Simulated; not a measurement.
## Nudged elastic band run: Si20H8Cl

The input (input.yaml):

```yaml
crystal:
  lattice:
    - [7.67918, 0.0, 0.0]
    - [0.0, 7.67918, 0.0]
    - [0.0, 0.0, 17.2555]
  atoms:
    - { symbol: H, position: [0.409392, 0.0, 0.0579525] }
    - { symbol: H, position: [0.090608, 0.0, 0.0579525] }
    - { symbol: H, position: [0.909392, 0.0, 0.0579525] }
    - { symbol: H, position: [0.590608, 0.0, 0.0579525] }
    - { symbol: H, position: [0.409392, 0.5, 0.0579525] }
    - { symbol: H, position: [0.090608, 0.5, 0.0579525] }
    - { symbol: H, position: [0.909392, 0.5, 0.0579525] }
    - { symbol: H, position: [0.590608, 0.5, 0.0579525] }
    - { symbol: Si, position: [0.25, 0.0, 0.1081105] }
    - { symbol: Si, position: [0.75, 0.0, 0.1081105] }
    - { symbol: Si, position: [0.25, 0.5, 0.1081105] }
    - { symbol: Si, position: [0.75, 0.5, 0.1081105] }
    - { symbol: Si, position: [0.25000378, 0.2510447, 0.18342328] }
    - { symbol: Si, position: [0.74999399, 0.24935524, 0.18411029] }
    - { symbol: Si, position: [0.24999066, 0.75089003, 0.19026237] }
    - { symbol: Si, position: [0.74999158, 0.74938827, 0.18940901] }
    - { symbol: Si, position: [0.00143164, 0.24539792, 0.2610235] }
    - { symbol: Si, position: [0.4985652, 0.24539679, 0.26103591] }
    - { symbol: Si, position: [-0.00136033, 0.75410619, 0.27163811] }
    - { symbol: Si, position: [0.50134528, 0.7541191, 0.27164094] }
    - { symbol: Si, position: [-0.01206509, 0.01161604, 0.34788757] }
    - { symbol: Si, position: [0.5120694, 0.01161514, 0.34791189] }
    - { symbol: Si, position: [0.00544325, 0.49304243, 0.34552613] }
    - { symbol: Si, position: [0.49454296, 0.49305979, 0.34553764] }
    - { symbol: Si, position: [0.24998107, 0.08100179, 0.41233573] }
    - { symbol: Si, position: [0.75002541, 0.07243555, 0.43209174] }
    - { symbol: Si, position: [0.24999461, 0.39398171, 0.41091548] }
    - { symbol: Si, position: [0.74999321, 0.36013545, 0.38821338] }
    - { symbol: Cl, position: [0.25007761, -0.0097188, 0.52692828] }
magnetization:
  spin_polarized: true
basis:
  ecutwfc: 420.0
kpoints:
  mp_grid: { grid: [2, 2, 1] }
hamiltonian:
  xc: pbe
  pseudopotentials: { kind: paw, paw: { folder: soft_1 } }
scf:
  occupations: { method: fermi_dirac, width: 0.05 }
  lower_state_search: "off"
neb:
  images: 7
  f_tol: 0.05
  initial_path: idpp
  max_iterations: 9
  constraints: [{ sites: [0, 1, 2, 3, 4, 5, 6, 7, 8, 9, 10, 11] }]
  final_atoms:
    - { symbol: H, position: [0.409392, 0.0, 0.0579525] }
    - { symbol: H, position: [0.090608, 0.0, 0.0579525] }
    - { symbol: H, position: [0.909392, 0.0, 0.0579525] }
    - { symbol: H, position: [0.590608, 0.0, 0.0579525] }
    - { symbol: H, position: [0.409392, 0.5, 0.0579525] }
    - { symbol: H, position: [0.090608, 0.5, 0.0579525] }
    - { symbol: H, position: [0.909392, 0.5, 0.0579525] }
    - { symbol: H, position: [0.590608, 0.5, 0.0579525] }
    - { symbol: Si, position: [0.25, 0.0, 0.1081105] }
    - { symbol: Si, position: [0.75, 0.0, 0.1081105] }
    - { symbol: Si, position: [0.25, 0.5, 0.1081105] }
    - { symbol: Si, position: [0.75, 0.5, 0.1081105] }
    - { symbol: Si, position: [0.24999397, 0.24935524, 0.18411029] }
    - { symbol: Si, position: [0.75000376, 0.2510447, 0.18342328] }
    - { symbol: Si, position: [0.24999156, 0.74938827, 0.18940901] }
    - { symbol: Si, position: [0.74999064, 0.75089003, 0.19026237] }
    - { symbol: Si, position: [-0.00143482, 0.24539679, 0.26103591] }
    - { symbol: Si, position: [0.50143162, 0.24539792, 0.2610235] }
    - { symbol: Si, position: [0.00134526, 0.7541191, 0.27164094] }
    - { symbol: Si, position: [0.49863965, 0.75410619, 0.27163811] }
    - { symbol: Si, position: [0.01206938, 0.01161514, 0.34791189] }
    - { symbol: Si, position: [0.48793489, 0.01161604, 0.34788757] }
    - { symbol: Si, position: [-0.00545706, 0.49305979, 0.34553764] }
    - { symbol: Si, position: [0.50544323, 0.49304243, 0.34552613] }
    - { symbol: Si, position: [0.25002539, 0.07243555, 0.43209174] }
    - { symbol: Si, position: [0.74998105, 0.08100179, 0.41233573] }
    - { symbol: Si, position: [0.24999319, 0.36013545, 0.38821338] }
    - { symbol: Si, position: [0.74999459, 0.39398171, 0.41091548] }
    - { symbol: Cl, position: [0.75007759, -0.0097188, 0.52692828] }
  order_check: false
```

Launched with:

```bash
$ dft run input.yaml --threads 2 --pin off --max-ram 5120MiB --backend cpu --events-out ev --progress --plain --runs-dir out
```

Output, in part (warnings, iteration lines):

```
NEB end point (image 0): max|allowed force component| = 2.818e-2 eV/Å (the criterion of neb.relax_end_points is 1.000e-2)
NEB end point (image 8): max|allowed force component| = 2.818e-2 eV/Å (the criterion of neb.relax_end_points is 1.000e-2)
NEB iter   1: max|band force component| = 1.746e0 eV/Å  barrier→ = 2.2844 eV  barrier← = 2.2844 eV  Δτ_max = 0.2000 Å  (107 SCF iters)
NEB iter   2: max|band force component| = 1.493e0 eV/Å  barrier→ = 1.9847 eV  barrier← = 1.9847 eV  Δτ_max = 0.2000 Å  (65 SCF iters)
NEB iter   3: max|band force component| = 1.484e0 eV/Å  barrier→ = 1.7123 eV  barrier← = 1.7123 eV  Δτ_max = 0.2000 Å  (64 SCF iters)
NEB iter   4: max|band force component| = 4.977e-1 eV/Å  barrier→ = 1.5910 eV  barrier← = 1.5910 eV  CI = image 4  Δτ_max = 0.2000 Å  (59 SCF iters)
NEB iter   5: max|band force component| = 1.841e-1 eV/Å  barrier→ = 1.5428 eV  barrier← = 1.5428 eV  CI = image 4  Δτ_max = 0.2000 Å  (57 SCF iters)
NEB iter   6: max|band force component| = 1.023e-1 eV/Å  barrier→ = 1.5209 eV  barrier← = 1.5209 eV  CI = image 4  Δτ_max = 0.1413 Å  (57 SCF iters)
NEB iter   7: max|band force component| = 1.427e-1 eV/Å  barrier→ = 1.5070 eV  barrier← = 1.5070 eV  CI = image 4  Δτ_max = 0.0710 Å  (55 SCF iters)
NEB iter   8: max|band force component| = 1.460e-1 eV/Å  barrier→ = 1.4904 eV  barrier← = 1.4904 eV  CI = image 4  Δτ_max = 0.1349 Å  (50 SCF iters)
NEB iter   9: max|band force component| = 2.634e-1 eV/Å  barrier→ = 1.4213 eV  barrier← = 1.4213 eV  CI = image 4  Δτ_max = 0.1493 Å  (53 SCF iters)
Error: NEB band did not converge after 9 iterations: max|band force component| = 2.63e-1 eV/Å (threshold 5.0e-2); raise `neb.max_iterations` in a new run, which can start from the last band evaluated (`neb.initial_path`, with `crystal.atoms` and `neb.final_atoms` set to its first and last images), …
```

It did not converge within its limit. The band didn't meet its force threshold, so its energies are provisional: the largest band force was still 0.26 eV/Å, and over the last iterations the top moved between 1.42 and 1.51 eV. Limits of this set-up: coarse k mesh, thin slab, slab without dipole correction.

Final band (atoms are numbered from 1 in the order of the input):

```
image  path coordinate (Å)  energy (eV)  Si25–Cl29 (Å)  Si26–Cl29 (Å)
    0                 0.00         0.00           2.10           4.22
    1                 0.59         0.08           2.10           3.84
    2                 1.18         0.37           2.11           3.40
    3                 1.77         0.90           2.18           3.00
    4                 2.36         1.42           2.50           2.50
    5                 2.95         0.90           3.00           2.18
    6                 3.55         0.37           3.40           2.11
    7                 4.14         0.08           3.84           2.10
    8                 4.73         0.00           4.22           2.10
```

The run took 11 min on 2 threads of Arm Neoverse V2, on a shared host, peak memory 3.4 GiB.
